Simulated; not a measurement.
Reactions of `BNC`.

Computed with an electronic-structure code on PBE0-D4/def2-TZVP structures; ΔE is electronic, products minus reactants. CBS: MP2 limit from def2 TZ/QZ plus the TZ coupled-cluster correction, frozen cores. This one scheme is used for every species. DFT in def2-TZVPP. B3LYP here is the variant with VWN-RPA as its local correlation; programs differ in this. One conformer a species, not always the lowest.

| reaction | PBE0-D4 (kJ/mol) | MP2/CBS(def2) (kJ/mol) | B3LYP-D4 (kJ/mol) | CCSD(T)/CBS(def2) (kJ/mol) |
| --- | --- | --- | --- | --- |
| `BNC` + `B[SiH2]OCC` → `BO[SiH2]B` + `CCNC` | 0 | -8 | -1 | -6 |
| `BNC` + `COCOC` → `COC(C)OC` + `BN` | -39 | -44 | -37 | -41 |
| `BNC` + `[AlH2][SiH]([SiH3])O[SiH3]` → `B[SiH]([SiH3])O[SiH3]` + `C[NH][AlH2]` | 85 | 72 | 77 | 75 |
| `BNC` + `CCN([SiH3])P` → `BN([SiH3])CC` + `CNP` | 25 | 24 | 25 | 23 |
| `BNC` + `[Cl][Al]([Cl])[Cl]` → `CNBCl` + `[Cl][AlH][Cl]` | 60 | 67 | 64 | 66 |
| `BNC` + `C=CCN` → `BNCC=C` + CH₃NH₂ | -6 | -7 | -6 | -6 |

Largest T1 diagnostic: 0.013, for `BO[SiH2]B`.

Wall times of runs on species here: PBE0-D4/def2-TZVP vibrational analysis (17 runs), 9 s to 7.2 min each. They ran on 2 to 4 threads of various AMD EPYC, Arm Neoverse and Intel Xeon processors (where recorded), plus one NVIDIA H100 GPU for one of the runs. Some shared hosts and GPUs; development build.
